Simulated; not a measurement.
Isolated molecules relaxed with PBE0-D4/def2-TZVP; ΔE leaves out vibrations. CCSD(T)/CBS is the MP2 limit (def2-TZVPP, def2-QZVPP) plus CCSD(T) − MP2 in def2-TZVPP, frozen cores. DFT in def2-TZVPP. One conformer a species, not always the lowest.

`C=N[SiH](N)[SiH3]` + `[CH3][Al]([F])[SH]` → `[CH3][Al]([F])[S][SiH3]` + `C=N[SiH2]N`  (cleavage of the Si–Si bond)

`C=N[SiH](N)[SiH3]`:

Z-matrix (Å, degrees):
```
Si
N 1 1.752
Si 1 2.341 2 105.7
N 1 1.712 2 113.7 3 119.5
H 1 1.496 2 109.4 3 -121.4
C 2 1.258 1 123.7 3 113.0
H 3 1.488 1 110.7 2 -47.7
H 3 1.490 1 110.2 2 72.3
H 3 1.488 1 110.6 2 -168.0
H 4 1.008 1 120.0 2 77.5
H 4 1.007 1 120.3 2 -67.3
H 6 1.097 2 120.6 1 -178.5
H 6 1.103 2 124.1 1 1.6
```

`[CH3][Al]([F])[SH]`:

```xyz
8

C     0.155    0.996   -0.586
Al   -0.338   -0.823   -0.148
F    -1.050   -1.783   -1.285
S    -0.041   -1.792    1.778
H     0.591    1.527    0.263
H     0.882    1.008   -1.403
H    -0.719    1.558   -0.927
H     0.519   -0.691    2.309
```

`[CH3][Al]([F])[S][SiH3]`:

Z-matrix (Å, degrees):
```
C
Al 1 1.934
H 1 1.091 2 113.4
H 1 1.094 2 110.1 3 -121.1
H 1 1.094 2 110.1 3 121.3
F 2 1.649 1 119.4 3 -177.4
S 2 2.177 1 126.7 3 2.7
Si 7 2.137 2 99.5 1 0.3
H 8 1.486 7 111.6 2 -61.2
H 8 1.486 7 111.6 2 60.2
H 8 1.482 7 106.5 2 179.5
```

`C=N[SiH2]N`:

```xyz
10

C    -0.740   -1.789   -0.500
N    -0.053   -1.103    0.298
Si   -0.195    0.636    0.430
N     1.271    1.475    0.178
H    -0.621   -2.879   -0.549
H    -1.491   -1.367   -1.191
H    -1.174    1.135   -0.581
H    -0.649    0.897    1.817
H     2.018    1.405    0.851
H     1.634    1.589   -0.754
```

```
        level  ΔE (kcal/mol)
    r2SCAN-D4          -14.8
HF/def2-QZVPP          -17.6
```

(1) What does CCSD(T)/CBS give? (Best estimate.)

Largest T1 diagnostic among the species: 0.013.

Results:

(1) Computed: -15.7 kcal/mol. The listed levels differ from it by 0.9, -1.9 kcal/mol.

From PBE to PBE0 (25 % exact exchange), in def2-TZVPP and without D4, ΔE moves by −1.4 kcal/mol.

CCSD(T)/CBS has its own doubt, a few kJ/mol and more with outer-core shells, so smaller differences from it don't rank the levels.

Wall-clock times of runs on species here (8 to 13 atoms): PBE0-D4/def2-TZVPP single point (4 runs), 2.3 to 4.2 s each on 2 to 4 threads; r2SCAN-D4/def2-TZVPP single point (4 runs), 3.3 to 6 s each on 2 to 4 threads; MP2/def2-QZVPP single point (4 runs), 14 to 34 s each on 2 to 4 threads; PBE0-D4/def2-TZVP relaxation (4 runs), 25 to 74 s each on 2 to 4 threads; CCSD(T)/def2-TZVPP single point (4 runs), 39 s to 4.3 min each on 2 to 4 threads; PBE0-D4/def2-TZVP vibrational analysis (2 runs), 75 s to 2.3 min each on 2 threads. They ran on various Arm Neoverse and Intel Xeon processors (where recorded). Some hosts were shared, and the program was a development build.
